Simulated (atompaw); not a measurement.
Building the PAW (atompaw) potential for Sb (LDA (PW92), scalar-relativistic).

| Property | Result |
| --- | --- |
| Element | Sb (Z = 51) |
| Generator | atompaw 4.2.0.5 |
| Type | PAW |
| Functional | LDA (PW92) |
| Relativity | scalar-relativistic |
| Frozen core | [Kr] 4d10 |
| Valence charge | 5 |
| Reference configuration | 5s2 5p3 |
| Partial waves | 5s (bound); 5s channel at -0.55 Ry; 5p (bound); 5p channel at 0.1 Ry |
| Local potential | troulliermartins scheme with l = 2 at 0.5 Ry, radius 2.15 bohr |
| Core correction | smooth core density matched at 1.55 bohr |
| Augmentation charge | besselshape compensation charge, radius 1.90 bohr; PAW radius 2.25 bohr; waves and projectors: bloechl |

All-electron outer shells of the reference configuration (LDA (PW92), scalar-relativistic, ld1.x):

| shell | level (eV) | outermost node (bohr) | outermost maximum (bohr) |
| --- | --- | --- | --- |
| 4p | -101.61 | 0.39 | 0.76 |
| 4d | -33.56 | 0.38 | 0.84 |
| 5s | -13.09 | 0.95 | 1.88 |
| 5p | -4.99 | 1.04 | 2.32 |

**Question.** Is a potential produced?

**Answer.** No. atompaw 4.2.0.5 stopped with "atompaw: The overlap operator has at least one negative eigenvalue!": the overlap operator built from these waves and projectors is not positive definite.

The atompaw run behind this lasted 2.1 s of wall time on one thread (processor not recorded).
